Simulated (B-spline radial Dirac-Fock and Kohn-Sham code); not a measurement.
**Ionisation of each subshell: Rn⁷⁴⁺**

System: the Rn⁷⁴⁺ ion, 1s2 2s2 2p6 3s2; nuclear rms radius 5.6915 fm (A = 222).

Input file task.json (cfg lists n, l and occupation; rrms is the nuclear radius in fm):

```json
{"items": [{
  "Z": 86,
  "q": 74,
  "cfg": [[1, 0, 2], [2, 0, 2], [2, 1, 6], [3, 0, 2]],
  "A": 222,
  "rrms": 5.6915,
  "do": ["binding"]
}]}
```

Command: `python xray_run.py task.json out`

The computed values come from a radial finite-basis atomic code: ΔSCF Dirac-Fock with Breit, self-energy and vacuum polarisation, finite nucleus, configuration average. Correlation energy is missing from these numbers. Energies are counted from the vacuum level.

All terms are in eV, carry their sign (relaxation lowers the binding energy) and add up to the binding energy; ⟨r⟩ is the mean radius of the orbital in the initial state.

```tsv
subshell	−ε (Koopmans)	relaxation	Breit	self-energy	vacuum polarisation	binding energy	⟨r⟩ (bohr)
K (1s)	106162.6	-29.03	-367.53	-262.04	59.47	105563.4	0.015
L1 (2s)	24875.4	-4.11	-43.03	-42.40	9.13	24795.0	0.062
L2 (2p1/2)	24237.3	-6.55	-72.25	-2.90	0.85	24156.5	0.050
L3 (2p3/2)	21400.1	-4.44	-38.52	-4.18	-0.25	21352.7	0.059
M1 (3s)	10143.5	-0.27	-11.06	-11.72	2.47	10122.9	0.150
```

For the deepest level, K (1s), the Breit terms make up -0.348 % of the binding energy, QED -0.192 % and orbital relaxation -0.028 %.

Going to the tabulated ground configuration of the next ion removes an electron from M1 (3s), computed at 10122.9 eV. NIST lists 10120 ± 90 eV as the ionisation energy of this species (theoretical), -2.93 eV from the computed value, within the stated uncertainty.
